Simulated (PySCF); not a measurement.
A table of computed molecular properties with gaps.

| no. | species (SMILES) | atoms | electrons | lowest singlet excitation (eV) | static isotropic polarisability (au) | electronic spatial extent ⟨r²⟩ about the centre of nuclear charge (bohr²) | smallest rotational constant (GHz) |
| --- | --- | --- | --- | --- | --- | --- | --- |
| 1 | C#Cc1nnc(C)n1[SiH3] | 16 | 72 | 5.23 | 101.7 | 1370 | 0.824 |
| 2 | N#CCOCF | 10 | 46 | 7.41 | 45.0 | ? | 1.960 |
| 3 | C[Si@@H]1CC[SiH2]N1 | 17 | 64 | ? | 90.9 | 984 | 1.344 |
| 4 | O=CC(=O)C(Cl)=C=S | 9 | 74 | 2.48 | 97.1 | 1326 | ? |
| 5 | COC(=O)c1ccco1 | 15 | 66 | 5.35 | 81.0 | 1254 | 0.889 |
| 6 | N#Cc1ccc2[n-]nnc2c1 | 14 | 74 | 4.33 | 114.1 | ? | 0.633 |

Levels: TDDFT CAM-B3LYP/def2-SVPD for lowest singlet excitation; CAM-B3LYP/def2-SVPD for static isotropic polarisability and electronic spatial extent ⟨r²⟩ about the centre of nuclear charge; GFN2-xTB for smallest rotational constant. Geometries: GFN2-xTB. All species are isolated and taken at one optimised geometry, non-relativistic unless stated; the electronic structure was computed with PySCF and density fitting. For anions, orbital energies and excitations depend strongly on the basis.

The conformers computed, where there is a choice (atom-mapped SMILES and torsion angles):
- `[N:1]#[C:2][CH2:3][O:4][CH2:5][F:6]`: C2–C3–O4–C5 -67°, C3–O4–C5–F6 -68°
- `[O:1]=[CH:2][C:3](=[O:4])[C:5]([Cl:6])=[C:7]=[S:8]`: O1–C2–C3–O4 180°, C2–C3–C5–Cl6 180°
- `[CH3:1][O:2][C:3](=[O:4])[c:5]1[cH:6][cH:7][cH:8][o:9]1`: C1–O2–C3–O4 0°, O2–C3–C5–C6 180°

The conformers of `C[Si@@H]1CC[SiH2]N1` aren't listed.

Problem. What is the electronic spatial extent ⟨r²⟩ about the centre of nuclear charge in row 2?

Solution. 602 bohr².

Problem. What is the lowest singlet excitation in row 3?

Solution. 6.29 eV.

Problem. What is the smallest rotational constant in row 4?

Solution. 0.763 GHz.

Problem. What is the electronic spatial extent ⟨r²⟩ about the centre of nuclear charge in row 6?

Solution. 1655 bohr².

Problem. In the completed table, which rows hold the lowest and the highest smallest rotational constant, and what is the mean?

Solution. Row 6 the lowest (0.633 GHz), row 2 the highest (1.960 GHz); the mean over the 6 rows is 1.069 GHz.

Problem. In the completed table, which rows hold the lowest and the highest S1 energy, and what is the mean?

Solution. Row 4 the lowest (2.48 eV), row 2 the highest (7.41 eV); the mean over the 6 rows is 5.18 eV.

Problem. What is the polarisability for each electron, row by row?

Solution. row 1: 1.41, row 2: 0.98, row 3: 1.42, row 4: 1.31, row 5: 1.23, row 6: 1.54 au.

Cost: 6 timed runs behind this (TDDFT CAM-B3LYP/def2-SVPD; inputs of 9 to 17 atoms) needed 21 s to 2.6 min of wall time each (median 72 s), on one thread of Arm Neoverse N1 or Arm Neoverse V1 (where recorded). Some hosts were shared with other jobs, which can slow a run.
